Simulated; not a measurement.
Someone proposes this structure and relaxes it. OsC, multiplicity 5.

```xyz
2

Os    -0.0105     0.0307    -1.1229
C      0.0105    -0.0307     1.1229
```
Charge 0, spin multiplicity 5.

Level of theory: B3LYP (VWN5)/def2-TZVP with def2 ECPs, unrestricted.

After 6 energy evaluations the energy has fallen by 184.1 kJ/mol and the intended bonds are there. The end point (C∞v): minimum.

Final geometry:
```xyz
2

Os    -0.0081     0.0236    -0.8614
C      0.0081    -0.0236     0.8614
```

At this level the state lies 181.2 kJ/mol above the end found at multiplicity 3. At the end point <S²> = 6.02. Spin–orbit coupling is left out, which matters for heavy atoms. Bonds are judged by distance (1.2 times the sum of covalent radii, 1.32 for bridging hydrogen, 1.5 where pieces are held stiffly; atoms across a flat four-ring of two O, N, S or halogen bridges, and doubly bridged s-block atoms, are not joined).
